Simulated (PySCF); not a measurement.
The complex [Ti(CH3)4]- (charge -1) contains Ti(III), shell d1. The structure is a PBE0-D3(BJ)/def2-SVP geometry optimised for multiplicity 2; coordination tetrahedral, point group D2d, metal–donor distances 2.19 Å.

```
17

Ti    0.0000    0.0000    0.0000
C     1.3213    1.3213    1.1357
H     2.3869    1.1309    0.8962
H     1.1309    2.3869    0.8962
H     1.2148    1.2148    2.2339
C     1.3213   -1.3213   -1.1357
H     2.3869   -1.1309   -0.8962
H     1.1309   -2.3869   -0.8962
H     1.2148   -1.2148   -2.2339
C    -1.3213   -1.3213    1.1357
H    -2.3869   -1.1309    0.8962
H    -1.1309   -2.3869    0.8962
H    -1.2148   -1.2148    2.2339
C    -1.3213    1.3213   -1.1357
H    -2.3869    1.1309   -0.8962
H    -1.1309    2.3869   -0.8962
H    -1.2148    1.2148   -2.2339
```

Method (PySCF 2.14, density fitting): CASSCF(1,5) with orbitals averaged over all microstates of the shell, strongly contracted NEVPT2 on the averaged canonical orbitals; basis x2c-TZVPall on the metal, x2c-SVPall elsewhere; spin-free X2C; IEF-PCM dichloromethane; spin-orbit coupling by state interaction with the mean-field operator over all roots.

(1) Which term lies lowest, and with what spin?

(2) Where do the spin-allowed transitions within the shell lie?

(3) What ligand-field parameters describe the result?

(4) What magnetic behaviour follows?

NEVPT2 on the d shell alone tends to put d–d bands too high for such charged or covalently bound ions.

The job took 7.1 s on one thread of AMD EPYC 9R45 96-Core Processor (shared host), with 164 basis functions and a peak of 0.58 GiB, launched as `OMP_NUM_THREADS=1 python lf_run.py task.json out`.

Answers

(1) 2A1 (from 2E) (S = 1/2, orbital degeneracy 1), with 1.0 electrons in the lower (e-type) set and 0.0 in the upper (t2-type) set, by NEVPT2.

(2) By NEVPT2: 2B1 (from 2E) at 1159 cm⁻¹; 2E (from 2T2) at 6963 cm⁻¹ (1436 nm); 2B2 (from 2T2) at 10369 cm⁻¹ (964 nm). The strongest, at 10369 cm⁻¹, has f = 2.0e-03.

(3) At NEVPT2 level: orbital energies 0, 1159, 6963, 6963, 10369 cm⁻¹; 10Dq = 7519 cm⁻¹ (difference of the means of the two sets); ζ = 109 cm⁻¹ (free ion 152).

(4) The ground doublet has g = 1.913, 1.913, 2.001. μeff is 1.76 μB at 300 K and 1.69 μB at 10 K; the spin-only value is 1.73 μB.
